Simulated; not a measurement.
Reactions of FGeH₂N (`[NH2][Ge][F]`).

Isolated molecules relaxed with PBE0-D4/def2-TZVP; ΔE leaves out vibrations. CBS: MP2 limit from def2 TZ/QZ plus the TZ coupled-cluster correction, frozen cores. This one scheme is used for every species, atoms too. Open shells (•) are unrestricted, without spin–orbit coupling. Spin–orbit coupling would lower the free atoms: a little for F; clearly for Ge. Bonds to Ge are less sure, by a few kJ/mol each and by 10 to 20 or more in all where they break to atoms, as the def2 sets lack core-valence functions. Scalar relativity is left out up to krypton. One conformer a species, not always the lowest.

(1) Order these by ΔE at CCSD(T)/CBS, lowest first. (Estimate.)
A. `[NH2][Ge][F]` + `[SiH3]N[SiH3]` → `[F][Ge][N]([SiH3])[SiH3]` + NH₃
B. `[NH2][Ge][F]` + HCl → `[F][Ge][Cl]` + NH₃
C. `[NH2][Ge][F]` + H₂O → `[OH][Ge][F]` + NH₃
D. `[NH2][Ge][F]` → F• + Ge• + 2 H• + N•
E. `[NH2][Ge][F]` + NH₃ → `[NH2][Ge][NH2]` + H–F
F. `[NH2][Ge][F]` + CH₃SH → `C[S][Ge][NH2]` + H–F
G. `[NH2][Ge][F]` + silanol → `[F][Ge][O][SiH3]` + NH₃
H. `[NH2][Ge][F]` + CH₄ → `[CH3][Ge][NH2]` + H–F

Largest T1 diagnostic: 0.015, for `[OH][Ge][F]`.

Results:

(1) B (-11.9 kcal/mol), G (-9.3 kcal/mol), C (-5.8 kcal/mol), A (-3.7 kcal/mol), F (+4.1 kcal/mol), E (+14.5 kcal/mol), H (+31.9 kcal/mol), D (+405.5 kcal/mol).

Wall-clock times of runs on species here (2 to 11 atoms): PBE0-D4/def2-TZVP relaxation (16 runs), 0.65 to 63 s each on 2 to 8 threads, plus one NVIDIA H100 GPU for one of the runs; PBE0-D4/def2-TZVP vibrational analysis (15 runs), 0.8 s to 2.8 min each on 2 to 8 threads. They ran on various AMD EPYC, Arm Neoverse and Intel Xeon processors (where recorded). Some hosts and some GPUs were shared with other jobs. The program was a development build.
